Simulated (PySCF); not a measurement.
Theory: GIAO PBE0/pcSseg-1 shieldings, geometry from GFN2-xTB, in PySCF 2.14.0 with density-fitted response routines (gas phase, no relativistic terms, one averaged value for each set of equivalent atoms, one computed conformer).

Scale: TMS for $^{1}$H, $^{13}$C (reference shieldings calculated alike). Shifts are as computed. Against solution values, carbons near 30 ppm lie about +3 ppm off and those near 130 ppm about +5 ppm. Of 1211 compounds with measured shifts, 218 miss one by over three times the rms of a fit or turn the order of signals round; such compounds aren't used in these exercises. OH and NH positions are gas-phase values without hydrogen bonding to other molecules.

(1) Order these molecules by the shift of their most shielded carbon-bound hydrogen, lowest δ first.
A. Cc1cc(N(C)C)ccp1
B. CC[SiH2]C(=O)CC
C. c1c[nH]nn1
D. COC(=O)[SiH](O)O

(2) Order these molecules by the shift of their most deshielded carbon, lowest δ first.
A. COC(=O)[SiH](O)O
B. CC[SiH2]C(=O)CC
C. c1c[nH]nn1
D. Cc1cc(N(C)C)ccp1

(3) How many $^{13}$C and $^{1}$H signals does each give (equivalence by symmetry and fast rotation, but not about amide C–N or C=N bonds)? `COC(=O)[SiH](O)O`, `CC[SiH2]C(=O)CC`, `c1c[nH]nn1`, `Cc1cc(N(C)C)ccp1`

## Answers

(1) B (0.95 ppm, hydrogen on an sp3 CH2 bonded to Si), A (2.81 ppm, hydrogen on a methyl carbon on an aromatic ring), D (3.92 ppm, hydrogen on a methyl carbon bonded to O), C (7.71 ppm, hydrogen on an aromatic CH next to a ring nitrogen).

(2) C (136.1 ppm, aromatic CH next to a ring nitrogen), D (179.8 ppm, substituted aromatic carbon), A (188.9 ppm, carbonyl carbon), B (247.5 ppm, carbonyl carbon).

(3) COC(=O)[SiH](O)O: 2 C, 3 H; CC[SiH2]C(=O)CC: 5 C, 5 H; c1c[nH]nn1: 2 C, 3 H; Cc1cc(N(C)C)ccp1: 7 C, 5 H.

Run times: 4 timed runs behind this (PBE0/pcSseg-1 NMR shielding; inputs of 8 to 22 atoms) needed 4.7 s to 2.3 min of wall time each, on one thread of Arm Neoverse V2 (where recorded). Some hosts were shared with other jobs, which can slow a run.
